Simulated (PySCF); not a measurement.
These are PBE-D3(BJ)/def2-TZVP // PBE-D3(BJ)/def2-SVP (PySCF) values and carry that method's errors. All species are isolated molecules in the gas phase. One relaxed conformer stands for a flexible species; it need not be the lowest. 

Reference species: [Zn(CH3)(Cl)] (neutral, multiplicity 1).

```
Property                                                         Value
------------------------------------------------------------  --------
coordination number                                                  2
HOMO–LUMO gap                                                  5.89 eV
mean distance from the central atom to its bonded neighbours   2.027 Å
LUMO                                                          -1.37 eV
```

Changed species: [Zn(CH3)(OCH3)] (Y = OCH3; the reference has Y = Cl).

### Question
Predict the effect on the coordination number, HOMO–LUMO gap, mean distance from the central atom to its bonded neighbours and LUMO.

### Answer
the coordination number is nearly the same; the HOMO–LUMO gap falls by 1.40 eV, to 4.49 eV; the mean distance from the central atom to its bonded neighbours falls by 0.168 Å, to 1.859 Å; the LUMO rises by 0.24 eV, to -1.13 eV.
